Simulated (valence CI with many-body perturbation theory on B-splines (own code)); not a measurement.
Mc CIII: calculated level list

Method: valence CI with perturbative core correlation (CI+MBPT): three valence electrons over a frozen Dirac-Fock core [Ne], a basis of 11 s, 11 p, 10 d, 8 f, 5 g, 2 h functions for each j, with the one-electron correlation potential Σ1, the two-electron term Σ2, the three-electron term Σ3, Breit, model QED; selected CI, second order for the rest, scaled by the run's own slope (own B-spline code, finite nucleus).

No measured spectrum was set against this ion. As an estimate, large intervals hold to a few tenths of a per cent, small ones and those within an open d or f shell to about a per cent. The start configuration was taken from a lighter ion of the sequence.

Levels 46 to 90 of 167, with energies above the lowest level, (3s^2 3p1/2) J=1/2. "Leading %" is the weight of the configuration and term that name the level; weights of strongly mixed levels are sums over their largest components and can fall short, so below about 35 % the name and the second component can differ from the true leading terms, or belong to a minority configuration. In the jj column 3d3/2^4 stands for four electrons in 3d with j = 3/2. Lifetimes count E1, E2, E3, M1 and M2 decay at the calculated energies, and are blank where another channel may lead or the interval is too uncertain; long ones can be off by a factor of two.

```
No.  Configuration  Term    J  E (Ry)  Leading %  Lifetime  Second component                 Leading jj
 46         3s3p3d   ⁴D°  7/2  615.62         52    116 fs   37 % 3s3p3d ²F°     3s 3p3/2 3d5/2 (100 %)
 47         3s3p3d   ²D°  3/2  616.44         45   35.2 fs   33 % 3s3p3d ²P°      3s 3p3/2 3d5/2 (99 %)
 48         3s3p3d   ²F°  7/2  618.35         70   3.84 fs   16 % 3s3p3d ⁴D°     3s 3p3/2 3d5/2 (100 %)
 49          3p3d²   ⁴G°  5/2  618.50         49   19.7 fs    38 % 3p3d² ²F°      3p1/2 3d3/2^2 (100 %)
 50         3s3p3d   ²P°  1/2  619.28         82    124 fs    9 % 3s3p3d ⁴D°      3s 3p3/2 3d5/2 (99 %)
 51         3s3p3d   ²P°  3/2  620.68         71   3.88 fs   11 % 3s3p3d ⁴P°     3s 3p3/2 3d5/2 (100 %)
 52         3s3p3d   ²D°  5/2  620.91         60   4.09 fs   22 % 3s3p3d ²F°      3s 3p3/2 3d5/2 (99 %)
 53          3p3d²   ²P°  1/2  624.74         51   6.05 fs    35 % 3p3d² ⁴D°      3p1/2 3d3/2^2 (100 %)
 54          3p3d²   ²D°  3/2  625.09         43   3.07 fs    31 % 3p3d² ⁴F°      3p1/2 3d3/2^2 (100 %)
 55          3p²3d    ⁴D  7/2  638.41         49   6.53 fs     28 % 3p²3d ⁴F   3p1/2 3p3/2 3d5/2 (94 %)
 56          3p²3d    ²G  9/2  638.83         56   15.4 fs     28 % 3p²3d ⁴F   3p1/2 3p3/2 3d5/2 (84 %)
 57          3p²3d    ²P  3/2  639.85         51   8.08 fs     19 % 3p²3d ⁴P   3p1/2 3p3/2 3d5/2 (92 %)
 58          3p²3d    ²D  5/2  640.10         47   12.0 fs     16 % 3p²3d ²F   3p1/2 3p3/2 3d5/2 (84 %)
 59          3p²3d    ²F  7/2  641.23         37   13.3 fs     28 % 3s3d² ⁴F   3p1/2 3p3/2 3d5/2 (61 %)
 60          3p²3d    ⁴P  5/2  641.93         46   6.13 fs     28 % 3p²3d ²F   3p1/2 3p3/2 3d5/2 (93 %)
 61          3p²3d    ²P  1/2  643.07         40   21.0 fs     32 % 3p²3d ²S   3p1/2 3p3/2 3d5/2 (77 %)
 62          3s3d²    ⁴F  5/2  643.75         58   5.44 fs     19 % 3s3d² ⁴P      3s 3d3/2 3d5/2 (97 %)
 63          3p²3d    ²D  3/2  643.79         52   7.24 fs     16 % 3p²3d ⁴D   3p1/2 3p3/2 3d5/2 (87 %)
 64          3s3d²    ⁴F  7/2  644.53         47   4.51 fs     25 % 3s3d² ²G      3s 3d3/2 3d5/2 (72 %)
 65          3s3d²    ⁴P  3/2  644.71         81   5.71 fs      9 % 3s3d² ²D     3s 3d3/2 3d5/2 (100 %)
 66          3s3d²    ²G  9/2  646.35         64   3.48 fs     20 % 3s3d² ⁴F      3s 3d3/2 3d5/2 (84 %)
 67          3s3d²    ²F  5/2  647.35         43   3.17 fs     25 % 3s3d² ⁴P      3s 3d3/2 3d5/2 (80 %)
 68          3s3d²    ²G  7/2  647.35         55   3.72 fs     24 % 3s3d² ²F      3s 3d3/2 3d5/2 (83 %)
 69          3s3d²    ²P  3/2  648.51         41   3.14 fs     17 % 3s3d² ²D      3s 3d3/2 3d5/2 (79 %)
 70          3s3d²    ²P  1/2  649.56         51   2.98 fs     26 % 3s3d² ⁴P      3s 3d3/2 3d5/2 (77 %)
 71          3p3d²   ⁴G°  7/2  665.50         52    219 fs    17 % 3p3d² ²G°  3p1/2 3d3/2 3d5/2 (100 %)
 72          3p3d²   ²D°  5/2  665.90         24   95.8 fs    23 % 3p3d² ⁴F°  3p1/2 3d3/2 3d5/2 (100 %)
 73          3p3d²   ⁴D°  3/2  666.78         41    148 fs    18 % 3p3d² ²D°  3p1/2 3d3/2 3d5/2 (100 %)
 74          3p3d²   ²H°  9/2  667.20         57    265 fs    31 % 3p3d² ²G°  3p1/2 3d3/2 3d5/2 (100 %)
 75          3p3d²   ⁴P°  1/2  667.29         50    225 fs    28 % 3p3d² ⁴D°  3p1/2 3d3/2 3d5/2 (100 %)
 76          3p3d²   ²D°  5/2  671.20         29   4.71 fs    17 % 3p3d² ⁴D°  3p1/2 3d3/2 3d5/2 (100 %)
 77          3p3d²   ²F°  7/2  671.82         51   4.87 fs    29 % 3p3d² ²G°  3p1/2 3d3/2 3d5/2 (100 %)
 78          3p3d²   ²P°  3/2  672.69         35   4.51 fs    23 % 3p3d² ⁴D°  3p1/2 3d3/2 3d5/2 (100 %)
 79          3s3d²    ⁴F  9/2  688.68         77    125 fs     23 % 3s3d² ²G         3s 3d5/2^2 (100 %)
 80          3s3d²    ²D  5/2  690.82         49    110 fs     43 % 3s3d² ⁴P         3s 3d5/2^2 (100 %)
 81          3s3d²    ²F  7/2  691.95         62   94.3 fs     20 % 3s3d² ²G          3s 3d5/2^2 (99 %)
 82          3s3d²    ²D  3/2  692.69         45   88.4 fs     42 % 3s3d² ²P          3s 3d5/2^2 (99 %)
 83          3s3d²    ²S  1/2  694.98         62   85.2 fs     23 % 3s3d² ⁴P          3s 3d5/2^2 (99 %)
 84          3p3d²   ⁴D°  7/2  713.91         42    131 fs    27 % 3p3d² ²F°      3p1/2 3d5/2^2 (100 %)
 85          3p3d²   ²G°  9/2  714.68         39    144 fs    25 % 3p3d² ⁴G°      3p1/2 3d5/2^2 (100 %)
 86          3p3d²   ²P°  3/2  715.52         30    120 fs    24 % 3p3d² ²D°      3p1/2 3d5/2^2 (100 %)
 87          3p3d²   ²F°  5/2  715.95         39    126 fs    30 % 3p3d² ²D°      3p1/2 3d5/2^2 (100 %)
 88          3p3d²   ²P°  1/2  719.18         70   94.1 fs    22 % 3p3d² ⁴D°      3p1/2 3d5/2^2 (100 %)
 89          3s²4s    ²S  1/2  723.02         99   1.44 fs                               3s^2 4s (99 %)
 90          3s²4p   ²P°  1/2  733.59         99   4.52 fs                            3s^2 4p1/2 (99 %)
```

The run behind this took 44 s (wall time) on one thread of AMD EPYC 9R45 (Zen 5). The host was shared with other jobs.
